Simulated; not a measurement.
The gradient vanishes at this geometry of [HSiO]+ (H bound to Si, point group Cs).

```xyz
3

O      1.2986    -0.2394     0.2607
Si    -0.0308     0.4346    -0.4253
H     -1.2679    -0.1951     0.1645
```
Charge +1, spin multiplicity 3.

**Question.** Is this stationary point a minimum or a saddle point for r2SCAN/def2-TZVP, unrestricted as run? Give the evidence from the Hessian.

**Answer.** Minimum. Modes (cm⁻¹): 592, 928, 2036. At this level the state lies 44.8 kcal/mol above the linear H–Si–O minimum found at multiplicity 1. At this point <S²> = 2.01.
